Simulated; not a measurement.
The numbers below are computed, except where a source is named.
Lv I, configuration [Rn] 5f14 6d8 7s2 7p4 6f2 (a chosen configuration; the ground configuration is not known). Level of theory: scalar-relativistic Kohn-Sham, SCAN, spin-polarised, spherical densities, finite nucleus; open shells are filled with parallel spins first (spin-orbit coupling, left out, can overturn this in heavy ions); meta-GGA in the generalised Kohn-Sham scheme; Fermi nuclear charge, rms radius 6.12 fm (estimated from 0.836 A^(1/3) + 0.57 fm) (a radial shooting solver on a logarithmic mesh with Libxc functionals).

Local quantities along the radius. ELF = 1/(1 + alpha^2) is the electron localisation function; alpha = (tau - tau_W)/tau_unif compares the Pauli kinetic energy density with that of the uniform gas (summed over spins); 4 pi r^2 rho is in e/bohr; -r V(r) is the screened charge that the Kohn-Sham potential of spin up presents (atomic units); r v_xc is r times the local exchange-correlation potential of spin up (hartree bohr, multiplicative part alone). tau is taken from the large components.

r (bohr),ELF,alpha,4 pi r^2 rho,-r V(r),r v_xc
0.001266,1.000,0.02227,103.9,114.8,-0.2883
0.001814,0.999,0.03451,134.9,114.3,-0.3462
0.0026,0.997,0.05901,164.7,113.5,-0.4125
0.003727,0.987,0.1148,185.1,112.5,-0.4867
0.005342,0.937,0.2595,187.2,111.2,-0.5837
0.007595,0.711,0.6368,170.7,109.4,-0.6882
0.01089,0.371,1.301,154.2,106.8,-0.7050
0.0156,0.405,1.213,172.3,103.2,-0.4994
0.02237,0.694,0.6637,225.9,99.18,-0.9722
0.03206,0.729,0.6092,243.6,93.73,-1.146
0.04558,0.412,1.196,201.2,87.12,-1.242
0.06534,0.476,1.050,214.8,78.56,-1.035
0.09365,0.688,0.6731,242.5,69.39,-1.605
0.1342,0.356,1.345,174.3,58.64,-1.441
0.1909,0.626,0.7724,192.8,48.04,-1.925
0.2736,0.544,0.9158,133.5,36.52,-1.154
0.3921,0.404,1.214,81.20,26.92,-1.305
0.562,0.624,0.7767,73.93,18.56,-1.732
0.8056,0.443,1.120,37.61,11.77,-1.390
1.145,0.533,0.9359,20.15,7.399,-1.326
1.642,0.428,1.155,8.974,4.561,-1.220
2.353,0.563,0.8804,3.984,3.165,-1.362
3.373,0.347,1.371,1.194,2.360,-1.284
4.835,0.019,7.252,0.2448,1.302,-0.5839
6.874,0.019,7.111,0.1531,1.025,-0.5854
9.853,0.028,5.900,0.1345,0.8282,-0.6301
14.12,0.022,6.716,0.07721,0.6907,-0.6395
20.24,0.004,15.02,0.01610,0.4612,-0.4562
29.01,0.000,99.52,0.0006589,0.1568,-0.1567

On this mesh the ELF has minima near r = 0.013, 0.055, 0.13, 0.33, 0.81, 1.6 bohr, which separate the shells, and maxima near 0.027 (0.76), 0.094 (0.69), 0.23 (0.70), 0.47 (0.63), 1.1 (0.53), 2.4 (0.56).

Cost: the run behind this needed 0.59 s of wall time on one thread (processor not recorded).
